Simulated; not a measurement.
Reaction (formal exchange of groups at a C–C bond): `CCCBr` + `FC([SiH3])Br` → `CC(F)([SiH3])Br` + `CCBr`

Isolated molecules relaxed with PBE0-D4/def2-TZVP; ΔE leaves out vibrations. CCSD(T)/CBS is the MP2 limit (def2-TZVPP, def2-QZVPP) plus CCSD(T) − MP2 in def2-TZVPP, frozen cores. Functionals use def2-TZVPP. B3LYP here is the variant with VWN-RPA as its local correlation; programs differ in this. For Br outer-core shells are correlated without core-valence functions, which leaves a few kJ/mol of doubt a bond. Scalar relativity is left out up to krypton. Each species was taken in one conformer, which may not be the lowest.

```csv
level,ΔE (kJ/mol),difference from CCSD(T)/CBS
PBE-D4,-20.6,0.1
r2SCAN-D4,-23.3,-2.6
PBE0-D4,-19.6,1.1
B3LYP-D4,-20.2,0.5
ωB97X-V,-19.8,0.9
ωB97M-V,-20.8,-0.1
B2PLYP,-19.2,1.5
PBE,-19.0,1.7
r2SCAN,-23.0,-2.3
PBE0,-18.3,2.4
B3LYP,-17.5,3.2
HF/def2-TZVPP,-15.3,5.4
MP2/def2-TZVPP,-21.5,-0.8
SCS-MP2/def2-TZVPP,-19.6,1.1
CCSD/def2-TZVPP,-18.3,2.4
CCSD(T)/def2-TZVPP,-19.8,0.9
HF/def2-QZVPP,-15.1,5.6
MP2/def2-QZVPP,-22.0,-1.3
SCS-MP2/def2-QZVPP,-19.9,0.8
HF/CBS(def2),-15.0,5.7
MP2/CBS(def2),-22.5,-1.8
CCSD/CBS(def2),-19.3,1.4
CCSD(T)/CBS,-20.7,0
```

Largest T1 diagnostic among the species: 0.010.

In def2-TZVPP, CCSD(T) changes the Hartree–Fock value by −4.5 kJ/mol (the triples alone add −1.5 kJ/mol) and MP2 changes it by −6.2 kJ/mol.

CCSD(T)/CBS has its own doubt, a few kJ/mol and more with outer-core shells, so smaller differences from it don't rank the levels.

Wall-clock times of runs on species here (8 to 11 atoms): PBE-D4/def2-TZVPP single point (4 runs), 1.9 to 4.2 s each on 2 to 4 threads; CCSD(T)/def2-TZVPP single point (4 runs), 4.2 s to 3.1 min each on 2 to 4 threads, plus one NVIDIA H100 GPU for one of the runs. They ran on various AMD EPYC and Arm Neoverse processors (where recorded). Some hosts and some GPUs were shared, and the program was a development build.
